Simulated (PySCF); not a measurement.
Run record: geometry optimisation, `C=[CH][Ag]<-[C-]#[O+]` (Ag(CO)(vinyl)).

Computed with PBE0-D3(BJ)/def2-SVP geometry optimisation, gas phase, def2 core potentials past Kr (PySCF 2.14.0). Start geometry: GFN2-xTB. The command runs a driver script over a list of jobs; the input below is this job's line of settings and its coordinates in Å.

Command:
```bash
OMP_NUM_THREADS=1 python probes_run.py task.json out
```

Input:
```
{"job": {"xc": "PBE0", "basis": "def2-SVP", "d3": "d3bj", "grid": 1, "maxiter": 40, "kind": "geom"}, "charge": 0, "multiplicity": 1}
Ag    -0.633020     0.614840     1.208500
C     -0.787980    -0.168450     3.067650
O     -0.445530    -1.182190     3.470600
C      0.084500    -0.107860    -0.660420
C      0.418440     0.508150    -1.792900
H      0.227660    -1.201170    -0.703620
H      0.344070     1.576530    -1.936690
H      0.791860    -0.039850    -2.653120
```

Output:
```
step   0  E = -337.86810216  max force = 0.025048
step   1  E = -337.87295226  max force = 0.009615
step   2  E = -337.87665071  max force = 0.010031
step   3  E = -337.88059034  max force = 0.018191
step   4  E = -337.88358280  max force = 0.016505
step   5  E = -337.88094932  max force = 0.084356
step   6  E = -337.88450371  max force = 0.025648
step   7  E = -337.88498738  max force = 0.005268
step   8  E = -337.88507826  max force = 0.005269
step   9  E = -337.88511181  max force = 0.001760
step  10  E = -337.88512480  max force = 0.002244
step  11  E = -337.88513216  max force = 0.001072
step  12  E = -337.88513553  max force = 0.000236
optimisation converged
```

Energies in Eh; «max force» is the largest Cartesian gradient component in Eh/bohr.

Problem. How much energy does the optimisation release, in kcal/mol?

Solution. E(step 0) − E(last step) = 0.017033 Eh, which is 10.7 kcal/mol.

Summary of the converged run: final energy -337.88514 Eh after 12 steps; dipole 3.71 D.

Problem. Give the final coordinates.

Solution. 0.722 Å rms from the input after alignment:
```
atom  x, y, z in Å
Ag1   -0.2290   -0.3313    1.0835
C2    -0.6443   -0.1976    3.0762
O3    -0.8781   -0.1182    4.1757
C4     0.1883   -0.4710   -0.9243
C5     0.3742    0.5615   -1.7621
H6     0.2755   -1.4690   -1.3810
H7     0.3156    1.6076   -1.4386
H8     0.5977    0.4181   -2.8294
```

Problem. How long does this job take on Arm Neoverse V2, one thread, shared host?

Solution. About 54 s.
Labels such as C1 count atoms from 1, the log's own numbers from 0.
